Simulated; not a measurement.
Sc3.75+, 17.25 electrons, occupied as [Ne] 3s2 3p(up 3, down 2.25) (fractional occupations, a model configuration). All-electron calculation, scalar-relativistic Kohn-Sham, PBE, spin-polarised, spherical densities, finite nucleus; Fermi nuclear charge, rms radius 3.5459 fm. Program: a radial shooting solver on a logarithmic mesh with Libxc functionals.

Local quantities along the radius. ELF = 1/(1 + alpha^2) is the electron localisation function; alpha = (tau - tau_W)/tau_unif compares the Pauli kinetic energy density with that of the uniform gas (summed over spins); s = |grad rho|/(2 (3 pi^2)^(1/3) rho^(4/3)) is the reduced gradient; 4 pi r^2 rho is in e/bohr. tau is taken from the large components.

r (bohr)	ELF	alpha	s	4 pi r^2 rho
0.003006	1.000	0.01385	0.4477	0.6653
0.003791	1.000	0.01425	0.4386	1.018
0.004781	1.000	0.01489	0.4335	1.545
0.006078	1.000	0.01589	0.4321	2.351
0.007665	1.000	0.01729	0.4347	3.478
0.009666	1.000	0.01931	0.4411	5.058
0.01219	1.000	0.02226	0.4520	7.197
0.01537	0.999	0.02672	0.4682	9.963
0.01939	0.999	0.03369	0.4910	13.33
0.02445	0.998	0.04520	0.5223	17.07
0.03108	0.996	0.06640	0.5659	20.86
0.0392	0.989	0.1059	0.6219	23.67
0.04943	0.966	0.1879	0.6924	24.85
0.06234	0.879	0.3707	0.7690	23.95
0.07862	0.628	0.7697	0.8134	21.43
0.09915	0.335	1.408	0.7336	18.92
0.125	0.265	1.666	0.4949	18.49
0.159	0.439	1.130	0.3083	21.19
0.2005	0.705	0.6465	0.3195	25.01
0.2528	0.835	0.4446	0.4442	26.17
0.3188	0.841	0.4352	0.6424	22.08
0.4021	0.634	0.7599	0.9045	14.45
0.5071	0.172	2.194	0.9586	8.232
0.6395	0.163	2.264	0.3850	6.660
0.8129	0.678	0.6889	0.2802	7.947
1.025	0.877	0.3737	0.5319	7.841
1.293	0.865	0.3945	0.9166	5.266
1.63	0.723	0.6182	1.592	2.292
2.056	0.352	1.358	3.035	0.6197
2.593	0.051	4.316	6.838	0.09583
3.27	0.002	21.61	19.25	0.007365

On this mesh the ELF has minima near r = 0.13, 0.57 bohr, which separate the shells, and maxima near 0.28 (0.85), 1.1 (0.88).

Cost: the calculation behind this took 0.16 s (wall time) on one thread of Arm Neoverse N1. The host was shared with other jobs, which can slow a run.
